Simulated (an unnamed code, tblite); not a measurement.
Cost and result up the ladder for the cluster BC5 (6 atoms). The state is a doublet with charge 0. Geometry: PBE-D4/def2-SVP.

```tsv
atom	x (Å)	y (Å)	z (Å)
B1	0.404	0.021	-0.967
C2	0.173	0.886	0.634
C3	-0.267	-1.309	-0.915
C4	-0.562	-0.904	0.288
C5	0.819	1.336	-0.404
C6	-0.568	-0.030	1.364
```

The unnamed code on 4 threads of Intel Xeon Platinum 8488C on a shared host; xTB runs through tblite. Times are rough, summed over both states, and most runs start from the orbitals of an earlier one. PBE0-D4/def2-TZVP serves as the yardstick here, not as an exact answer. The other state is a triplet.

The xTB rows come from tblite. The structure comes from a short search, and lower isomers may exist.

Raw xTB energies of ions are shifted by several eV, and xTB has no spin-polarisation term.

| level | functions | vertical IE (eV) | difference from PBE0-D4/def2-TZVP (eV) |
| --- | --- | --- | --- |
| GFN1-xTB | 24 | 14.73 | 4.86 |
| PBE0-D4/def2-TZVP | 186 | 9.87 | 0.00 |
| PBE-D4/def2-TZVP (with forces) | 186 | 9.86 | -0.01 |
| LDA (SPW92)/def2-TZVP | 186 | 10.08 | 0.21 |
| GFN2-xTB | 24 | 14.67 | 4.80 |

Task: Estimate how long each takes.

Result: LDA (SPW92)/def2-TZVP 1.8 s; PBE-D4/def2-TZVP (with forces) 3.2 s; PBE0-D4/def2-TZVP 9.8 s. On shared hardware such times vary by a factor of up to 3.

Cost (inputs of 6 atoms), on Intel Xeon Platinum 8488C: PBE0-D4/def2-TZVP single point in the unnamed code (2 runs), 2.2 to 7.5 s each on 4 threads. Each time covers all that its run computed. The machines were shared, and the unnamed code was a development build.
